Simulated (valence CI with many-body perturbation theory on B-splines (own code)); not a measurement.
The numbers below are computed, except where a source is named.
## Bk XCI: magnetic and hyperfine properties of the levels

Level of theory: configuration interaction combined with many-body perturbation theory (CI+MBPT): five valence electrons over a frozen Dirac-Fock core [He], radial functions for each j: 9 s, 9 p, 8 d, 6 f, 3 g, 1 h, with the one-electron correlation potential Σ1, the two-electron term Σ2, the three-electron term Σ3, Breit, model QED; selected CI, second order for the rest (own B-spline code, finite nucleus).

No measured spectrum was set against this ion. As an estimate, large intervals hold to a few tenths of a per cent, small ones and those within an open d or f shell to about a per cent. Among the levels kept, up to 1500 cm⁻¹ of a level comes from second order outside the variational space, and about a tenth of that is noise between levels of different J, which matters for small intervals.

A/g_I is the dipole constant over the nuclear g factor μ/I (μ in nuclear magnetons, uniformly magnetised nucleus), B/Q the quadrupole constant per barn. Both hold the static response of the core; the bare values leave it out. Large factors of s and p1/2 electrons are usually good to 5 to 10 %; those of open d and f shells near neutrality can be off by tens of per cent, and small factors of p3/2, d and f electrons come from cancelling terms and can be off by a factor of two or in sign, in half-filled shells by more. B is blank for J = 1/2, where it vanishes, and for nearly pure S terms. Energies count from the lowest level.

Levels are named by their leading jj configuration (3d3/2^4 stands for four electrons in 3d with j = 3/2), which in mixed levels can hold well under half, so a name can repeat and another be missing. Letters in brackets count levels of one name in rising energy.

| Level | E (eV) | g | A/g_I (MHz) | A/g_I bare | B/Q (MHz/b) | B/Q bare |
| --- | --- | --- | --- | --- | --- | --- |
| (2s^2 2p1/2^2 2p3/2) J=3/2 | 0 | 1.276 | 2030000 | 2070000 | 4220000 | 4220000 |
| (2s^2 2p1/2 2p3/2^2) J=3/2 | 5147 | 1.410 | -4370000 | -4300000 | 113000 | 113000 |
| (2s^2 2p1/2 2p3/2^2) J=5/2 | 5166 | 1.130 | 8460000 | 8470000 | -5910 | -5920 |
| (2s^2 2p1/2 2p3/2^2) J=1/2 | 5252 | 0.569 | 3.41e+07 | 3.40e+07 |  |  |
| (2s 2p1/2^2 2p3/2^2) J=5/2 | 5692 | 1.403 | 2.06e+07 | 2.05e+07 | 271000 | 271000 |
| (2s 2p1/2^2 2p3/2^2) J=1/2 | 5852 | 1.925 | 9.52e+07 | 9.43e+07 |  |  |
| (2s 2p1/2^2 2p3/2^2) J=3/2 | 5853 | 1.143 | -1.66e+07 | -1.64e+07 | -229000 | -229000 |
| (2s^2 2p3/2^3) J=3/2 | 10422 | 1.265 | 2070000 | 2100000 | -4350000 | -4360000 |
| (2s 2p1/2 2p3/2^3) J=3/2 [a] | 10889 | 1.570 | 2.06e+07 | 2.04e+07 | -3330000 | -3330000 |
| (2s 2p1/2 2p3/2^3) J=5/2 | 10932 | 1.253 | 2.72e+07 | 2.70e+07 | -4550000 | -4560000 |
| (2s 2p1/2 2p3/2^3) J=1/2 | 11044 | 1.305 | -3.99e+07 | -3.95e+07 |  |  |
| (2s 2p1/2 2p3/2^3) J=3/2 [b] | 11046 | 0.962 | 158000 | 295000 | -1580000 | -1590000 |
| (2p1/2^2 2p3/2^3) J=3/2 | 11648 | 1.271 | 1950000 | 2040000 | -4260000 | -4270000 |
| (2s^2 2p1/2^2 3s) J=1/2 | 14883 | 1.967 | 2.75e+07 | 2.73e+07 |  |  |
| (2s^2 2p1/2^2 3p1/2) J=1/2 | 15050 | 0.626 | 1.04e+07 | 1.04e+07 |  |  |
| (2s 2p3/2^4) J=1/2 | 16235 | 1.881 | 9.60e+07 | 9.50e+07 |  |  |
| (2s^2 2p1/2^2 3p3/2) J=3/2 | 16584 | 1.307 | 622000 | 638000 | 1360000 | 1360000 |
| (2s^2 2p1/2^2 3d3/2) J=3/2 | 16707 | 0.771 | 357000 | 357000 | 248000 | 249000 |
| (2p1/2 2p3/2^4) J=1/2 | 16847 | 0.569 | 3.43e+07 | 3.42e+07 |  |  |
| (2s^2 2p1/2^2 3d5/2) J=5/2 | 17065 | 1.175 | 120000 | 120000 | 243000 | 244000 |
| (2s^2 2p1/2 2p3/2 3s) J=3/2 [a] | 20066 | 1.629 | 3850000 | 3830000 | 2770000 | 2780000 |
| (2s^2 2p1/2 2p3/2 3s) J=1/2 | 20081 | 1.270 | -1.72e+07 | -1.70e+07 |  |  |
| (2s^2 2p1/2 2p3/2 3s) J=5/2 | 20083 | 1.271 | 1.36e+07 | 1.36e+07 | 4200000 | 4200000 |
| (2s^2 2p1/2 2p3/2 3s) J=3/2 [b] | 20094 | 0.913 | 7990000 | 8030000 | 2380000 | 2380000 |
| (2s^2 2p1/2 2p3/2 3p1/2) J=1/2 | 20228 | 1.713 | -1.15e+07 | -1.14e+07 |  |  |
| (2s^2 2p1/2 2p3/2 3p1/2) J=3/2 [a] | 20232 | 1.094 | 6370000 | 6380000 | 839000 | 840000 |
| (2s^2 2p1/2 2p3/2 3p1/2) J=5/2 | 20242 | 1.005 | 1.02e+07 | 1.02e+07 | 4180000 | 4180000 |
| (2s^2 2p1/2 2p3/2 3p1/2) J=3/2 [b] | 20320 | 1.270 | 3210000 | 3240000 | 4250000 | 4250000 |
| (2s 2p1/2^2 2p3/2 3s) J=5/2 | 20556 | 1.545 | 2.58e+07 | 2.56e+07 | 4250000 | 4260000 |
| (2s 2p1/2^2 2p3/2 3s) J=3/2 [a] | 20601 | 1.375 | 2.88e+07 | 2.86e+07 | 2230000 | 2240000 |
| (2s 2p1/2^2 2p3/2 3s) J=1/2 | 20699 | 0.814 | -3.77e+07 | -3.72e+07 |  |  |
| (2s 2p1/2^2 2p3/2 3s) J=3/2 [b] | 20716 | 1.350 | -8980000 | -8810000 | 3050000 | 3050000 |
| (2s 2p1/2^2 2p3/2 3p1/2) J=5/2 | 20733 | 1.280 | 2.24e+07 | 2.22e+07 | 4210000 | 4220000 |
| (2s 2p1/2^2 2p3/2 3p1/2) J=3/2 [a] | 20736 | 1.604 | 2.86e+07 | 2.84e+07 | 2930000 | 2940000 |
| (2s 2p1/2^2 2p3/2 3p1/2) J=1/2 | 20863 | 1.256 | -3.19e+07 | -3.15e+07 |  |  |
| (2s 2p1/2^2 2p3/2 3p1/2) J=3/2 [b] | 20864 | 0.943 | -1.10e+07 | -1.09e+07 | 2310000 | 2320000 |
| (2s^2 2p1/2^2 4s) J=1/2 | 21710 | 1.982 | 1.12e+07 | 1.11e+07 |  |  |
| (2s^2 2p1/2 2p3/2 3p3/2) J=5/2 [a] | 21751 | 1.389 | -3260000 | -3220000 | 4630000 | 4630000 |
| (2s^2 2p1/2 2p3/2 3p3/2) J=1/2 [a] | 21755 | 1.539 | -9640000 | -9580000 |  |  |
| (2s^2 2p1/2 2p3/2 3p3/2) J=3/2 [a] | 21760 | 1.069 | 1.16e+07 | 1.15e+07 | -2600000 | -2600000 |

Cost: the calculation behind this took 2.8 min of wall time on one thread of Arm Neoverse V1. The host was shared with other jobs.
